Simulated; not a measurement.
Reactions of Cl$_{2}$HInO (`[OH][In]([Cl])[Cl]`).

Program: an electronic-structure code. Geometries: PBE0-D4/def2-TZVP. ΔE: electronic, gas phase. CCSD(T)/CBS is the MP2 limit (def2-TZVPP, def2-QZVPP) plus CCSD(T) − MP2 in def2-TZVPP, frozen cores. This one scheme is used for every species, atoms too. DFT in def2-TZVPP. No spin–orbit coupling; open shells (•) take unrestricted orbitals. Spin–orbit coupling would lower the free atoms: a little for F. Elements past krypton have def2 core potentials. Bonds to Br, I, In are less sure, by a few kJ/mol each and by 10 to 20 or more in all where they break to atoms, as the def2 sets lack core-valence functions. Scalar relativity is left out up to krypton. One conformer a species, not always the lowest.

```
                                                          reaction  CCSD(T)/CBS(def2) (kJ/mol)
      `[OH][In]([Cl])[Cl]` + `CNC` → `C[N](C)[In]([OH])[Cl]` + HCl                          93
            `[OH][In]([Cl])[Cl]` + F• → `[O][In]([Cl])[Cl]`• + H–F                         -66
      `[OH][In]([Cl])[Cl]` + `[CH3]`• → `[O][In]([Cl])[Cl]`• + CH₄                           ?
      `[OH][In]([Cl])[Cl]` + `CNC` → `C[N](C)[In]([Cl])[Cl]` + H₂O                           3
           `[OH][In]([Cl])[Cl]` + HBr → `[OH][In]([Cl])[Br]` + HCl                           ?
                 `[OH][In]([Cl])[Cl]` + H₂ → `[OH][InH][Cl]` + HCl                           ?
                  `[OH][In]([Cl])[Cl]` → H• + `[O][In]([Cl])[Cl]`•                         530
`[OH][In]([Cl])[Cl]` + `O[SiH3]` → `[OH][In]([Cl])[O][SiH3]` + HCl                          68
          `[OH][In]([Cl])[Cl]` + CH₄ → `[CH3][In]([Cl])[Cl]` + H₂O                          26
             `[OH][In]([Cl])[Cl]` + HI → `[Cl][In]([Cl])[I]` + H₂O                        -123
```

Task: Fill in the missing values. (Estimate.)

Result: Computed: `[OH][In]([Cl])[Cl]` + `[CH3]`• → `[O][In]([Cl])[Cl]`• + CH₄: +57.8 kJ/mol; `[OH][In]([Cl])[Cl]` + HBr → `[OH][In]([Cl])[Br]` + HCl: -21.8 kJ/mol; `[OH][In]([Cl])[Cl]` + H₂ → `[OH][InH][Cl]` + HCl: +79.6 kJ/mol.

Largest T1 diagnostic: 0.015, for `[O][In]([Cl])[Cl]`•.

Wall-clock times of runs on species here (2 to 13 atoms): PBE0-D4/def2-TZVPP single point (19 runs), 0.05 to 6.5 s each on 2 to 4 threads, plus one NVIDIA H100 GPU for 2 of the runs; PBE0-D4/def2-TZVP vibrational analysis (18 runs), 0.15 s to 4.5 min each on 2 to 4 threads, plus one NVIDIA H100 GPU for one of the runs. They ran on various AMD EPYC, Arm Neoverse and Intel Xeon processors (where recorded). Some hosts and some GPUs were shared, so the times are rough. The program was a development build.
